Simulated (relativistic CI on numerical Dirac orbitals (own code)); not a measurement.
**Slater and spin-orbit integrals, Fm IX**

Method of calculation: Dirac-Coulomb-Breit CI, separate exchange-only KLI orbitals for each configuration, model QED, unscaled Slater integrals (own radial code, finite nucleus).

Slater integrals F^k, G^k are unscaled and averaged over j, outside the closed core [Xe] 4f14 5d10 6p6; ζ comes from projecting the Hamiltonian with its Breit term on Σ l·s of the shell.

- 5f6 6s2: F^2(5f,5f) = 109660, F^4(5f,5f) = 73014, F^6(5f,5f) = 54160, ζ(5f) = 5593.8 cm⁻¹; <r>(5f) = 0.9257, <r^2>(5f) = 0.9931 (bohr units).
- 5f8: F^2(5f,5f) = 107930, F^4(5f,5f) = 71745, F^6(5f,5f) = 53168, ζ(5f) = 5389.3 cm⁻¹; <r>(5f) = 0.9393, <r^2>(5f) = 1.025 (bohr units).
- 5f7 6s: F^2(5f,5f) = 108800, F^4(5f,5f) = 72381, F^6(5f,5f) = 53665, ζ(5f) = 5490.1, G^3(5f,6s) = 52607 cm⁻¹; <r>(5f) = 0.9325, <r^2>(5f) = 1.009, <r>(6s) = 1.165, <r^2>(6s) = 1.509 (bohr units).

Averages of the first 7 configurations, taken without configuration mixing, which lowers the lowest level and can move excited configurations by several eV; other configurations of the list can lie among them:

```json
{"Configuration": "5f6 6s2", "Parity": "even", "States": "3003", "Average energy above the lowest level (eV)": "13.5"}
{"Configuration": "5f8", "Parity": "even", "States": "3003", "Average energy above the lowest level (eV)": "121.8"}
{"Configuration": "5f7 6s", "Parity": "odd", "States": "6864", "Average energy above the lowest level (eV)": "66.9"}
{"Configuration": "5f5 6s2 7s", "Parity": "odd", "States": "4004", "Average energy above the lowest level (eV)": "65.5"}
{"Configuration": "5f4 6s2 7s2", "Parity": "even", "States": "1001", "Average energy above the lowest level (eV)": "124.7"}
{"Configuration": "5f5 6s2 8s", "Parity": "odd", "States": "4004", "Average energy above the lowest level (eV)": "99.8"}
{"Configuration": "5f6 7s2", "Parity": "even", "States": "3003", "Average energy above the lowest level (eV)": "226.7"}
```

Time and hardware: the run behind this took 3.2 s of wall time on one thread (processor not recorded).
